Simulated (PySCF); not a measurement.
C₃H₇NSi₂, SMILES [SiH3]C1=C[SiH2]N=C1. Heavy atoms are numbered as in [SiH3:1][C:2]1=[CH:3][SiH2:4][N:5]=[CH:6]1. Hydrogens are named by the atom that carries them.

The structure is a stationary point at PBE0-D3(BJ)/def2-SVP. The geometry has at least one imaginary mode, so it is a saddle point at that level. The structure was generated by enumeration, and PubChem lists no compound with its InChIKey, so it may never have been made.

Computed with M06-2X/def2-TZVP (PySCF).

Atomic charges (e), one atom of each kind:

| atom | Mulliken | meta-Löwdin |
|---|---|---|
| Si1 (SiH3) | … | 0.49 |
| C2 | … | -0.26 |
| C3 (CH) | -0.31 | -0.34 |
| Si4 (SiH2) | 0.39 | 0.75 |
| N5 | -0.32 | -0.49 |
| C6 (CH) | -0.04 | 0.06 |
| H on Si1 | … | -0.09 |
| H on C3 | … | 0.13 |
| H on Si4 | … | -0.09 |
| H on C6 | 0.14 | 0.11 |

Question: Fill in the missing entries. (Estimate from the structure and the level; the computed values follow.)

Answer: 
- Si1 (SiH3), Mulliken: 0.21
- C2, Mulliken: -0.13
- H on Si1, Mulliken: -0.02
- H on C3, Mulliken: 0.15
- H on Si4, Mulliken: -0.02

Question: Give the Mayer and Wiberg (Löwdin basis) orders of the bonds. (An estimate is asked for; the answer gives what the named calculation found.)

Answer: 
| bond | Mayer | Wiberg |
|---|---|---|
| Si1–C2 | 0.97 | 1.07 |
| C2–C3 | 1.78 | 1.94 |
| C3–Si4 | 0.93 | 1.06 |
| Si4–N5 | 1.04 | 1.21 |
| C2–C6 | 0.94 | 1.17 |
| N5–C6 | 1.92 | 2.29 |
